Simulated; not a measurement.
Input (CCSD(T)/def2-SVPD):

Input:
```yaml
crystal:
  periodic: [false, false, false]
  atoms:
    - {symbol: C, position_ang: [-0.00000000, -0.00000000, -0.62581252]}
    - {symbol: N, position_ang: [0.00000000, 0.00000000, 0.53641073]}
basis:
  gaussian:
    orbitals: def2-SVPD
magnetization: {spin_polarized: true, initial_magnetization: 1}
correlation: {method: ccsd_t, electrons: outside_noble_gas}
```

Output:

```
WARN dft: RAYON_NUM_THREADS=1 ignored (pool sized by the plan → 1); use --threads N
Functional definition: HF
integrals: 0.01 GiB planned
400 factors; integrals over basis functions are off by at most 6.8e-4 eV
mean field: 0.06 GiB planned
mean field evaluation 1: about -2504.9300 eV, gradient 1.6e1 eV
mean field evaluation 2: about -2504.9378 eV, gradient 1.6e1 eV
mean field evaluation 4: about -2506.2541 eV, gradient 2.7e0 eV
mean field evaluation 8: about -2506.7260 eV, gradient 1.8e0 eV
mean field evaluation 16: about -2507.0476 eV, gradient 1.6e-5 eV
mean field evaluation 32: about -2507.0349 eV, gradient 3.2e-1 eV
mean field evaluation 64: about -2506.3683 eV, gradient 4.5e-1 eV
mean field evaluation 96: about -2506.3788 eV, gradient 2.6e-1 eV
mean field evaluation 128: about -2506.3797 eV, gradient 1.9e-6 eV
mean field evaluation 160: about -2504.6914 eV, gradient 5.1e0 eV
mean field evaluation 192: about -2505.8772 eV, gradient 6.6e-1 eV
mean field evaluation 224: about -2506.4957 eV, gradient 1.3e-1 eV
mean field -2507.04761452 eV, -92.1323004958 hartree, gradient 1.6e-6 eV, S^2 1.135766; 7 other end points of the search recorded, 0 dependent functions left out
determinant -2507.04761452 eV, -92.1323004958 hartree, with singles and doubles -2514.34253112 eV, -92.4003837361 hartree
determinant -2506.51086963 eV, -92.1125754850 hartree, with singles and doubles -2513.81044926 eV, -92.3808300884 hartree
determinant -2506.49569836 eV, -92.1120179511 hartree, with singles and doubles -2514.19604286 eV, -92.3950003918 hartree
determinant -2506.37967073 eV, -92.1077540142 hartree, with singles and doubles -2513.09154797 eV, -92.3544109534 hartree
determinant -2507.04761452 eV, -92.1323004958 hartree, with singles and doubles -2514.39798568 eV, -92.4024216536 hartree
determinant -2506.51086963 eV, -92.1125754850 hartree, with singles and doubles -2514.34322973 eV, -92.4004094096 hartree
determinant -2506.49569836 eV, -92.1120179511 hartree, with singles and doubles -2514.37530864 eV, -92.4015882878 hartree
2 core orbitals not correlated
reference -2507.04761452 eV, -92.1323004958 hartree; 5, 4 occupied and 33, 34 virtual orbitals, 400 factors
second order -6.29923920 eV of doubles, -0.00000000 eV of singles
coupled cluster: 0.08 GiB planned
cycle   1  -7.35036861 eV  change    2.5e-6 eV  update   1.6e-6
coupled cluster: 0.08 GiB planned
perturbative correction -0.36504104 eV, -0.0134150106 hartree
Total energy: -2514.76302417 eV, -92.4158365705 hartree
```

The determinant is spin-contaminated: <S^2> is 1.14 against 0.75 for a pure state.
